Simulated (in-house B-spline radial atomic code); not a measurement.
Successive ionisation energies of nobelium; each step leads to the configuration of the next row (after the last: [Ar] 3d10 4s1). Dirac energy differences include first-order Breit, QED and recoil terms. NIST's values go from ground level to ground level; the uncertainty of those that are theory runs from under 0.1 % in few-electron ions to several per cent in heavy many-electron ones. Computed with a B-spline radial code for spherical atoms: Dirac-Hartree-Fock, jj configuration that fills j = l - 1/2 first, finite nuclei.

A number in brackets counts the electrons of a j subshell.

| ion | configuration | ionisation energy (eV) | tabulated value (eV) | tabulated kind | computed minus tabulated (eV) | highest orbital | largest mean radius (bohr) |
| --- | --- | --- | --- | --- | --- | --- | --- |
| No54+ | [Kr] 4d10 4f5/2(2) | 3109.4 | 3050 | tabulated theory | 59 | 4f5/2 | 0.28362 |
| No55+ | [Kr] 4d10 4f5/2(1) | 3199.2 | 3140 | tabulated theory | 59 | 4f5/2 | 0.28233 |
| No56+ | [Kr] 4d10 | 3626.5 | 3627 | tabulated theory | 0 | 4d5/2 | 0.28104 |
| No57+ | [Kr] 4d3/2(4) 4d5/2(5) | 3708.9 | 3705 | tabulated theory | 4 | 4d5/2 | 0.28001 |
| No58+ | [Kr] 4d3/2(4) 4d5/2(4) | 3791.9 | 3790 | tabulated theory | 2 | 4d5/2 | 0.27899 |
| No59+ | [Kr] 4d3/2(4) 4d5/2(3) | 3875.6 | 3878 | tabulated theory | -2 | 4d5/2 | 0.27798 |
| No60+ | [Kr] 4d3/2(4) 4d5/2(2) | 3959.8 | 3962 | tabulated theory | -2 | 4d5/2 | 0.27697 |
| No61+ | [Kr] 4d3/2(4) 4d5/2(1) | 4044.7 | 4045 | tabulated theory | 0 | 4d5/2 | 0.27597 |
| No62+ | [Kr] 4d3/2(4) | 4233.5 | 4234 | tabulated theory | 0 | 4d3/2 | 0.27497 |
| No63+ | [Kr] 4d3/2(3) | 4321.6 | 4320 | tabulated theory | 2 | 4d3/2 | 0.27388 |
| No64+ | [Kr] 4d3/2(2) | ? | ? | tabulated theory | ? | ? | ? |
| No65+ | [Kr] 4d3/2(1) | 4499.8 | 4500 | tabulated theory | 0 | 4d3/2 | 0.27172 |
| No66+ | [Ar] 3d10 4s2 4p6 | 4851.5 | 4850 | tabulated theory | 1 | 4p3/2 | 0.27066 |
| No67+ | [Ar] 3d10 4s2 4p1/2(2) 4p3/2(3) | 4937.4 | 4930 | tabulated theory | 7 | 4p3/2 | 0.26954 |
| No68+ | [Ar] 3d10 4s2 4p1/2(2) 4p3/2(2) | 5023.8 | 5030 | tabulated theory | -6 | 4p3/2 | 0.26856 |
| No69+ | [Ar] 3d10 4s2 4p1/2(2) 4p3/2(1) | ? | ? | tabulated theory | ? | ? | ? |
| No70+ | [Ar] 3d10 4s2 4p1/2(2) | 5751.1 | 5750 | tabulated theory | 1 | 4p1/2 | 0.24518 |
| No71+ | [Ar] 3d10 4s2 4p1/2(1) | ? | ? | tabulated theory | ? | ? | ? |
| No72+ | [Ar] 3d10 4s2 | 6109.1 | 6110 | tabulated theory | -1 | 4s1/2 | 0.24373 |

Question: Fill in the row of No64+.

Answer: ionisation energy (eV): 4410.4; tabulated value (eV): 4413; computed minus tabulated (eV): -3; highest orbital: 4d3/2; largest mean radius (bohr): 0.2728.

Question: Fill in the row of No69+.

Answer: ionisation energy (eV): 5110.6; tabulated value (eV): 5110; computed minus tabulated (eV): 1; highest orbital: 4p3/2; largest mean radius (bohr): 0.26759.

Question: Fill in the row of No71+.

Answer: ionisation energy (eV): 5852.2; tabulated value (eV): 5850; computed minus tabulated (eV): 2; highest orbital: 4p1/2; largest mean radius (bohr): 0.24445.

Cost: 20 timed runs behind this took 0.28 to 0.63 s of wall time each (median 0.51 s), on one thread (processor not recorded).
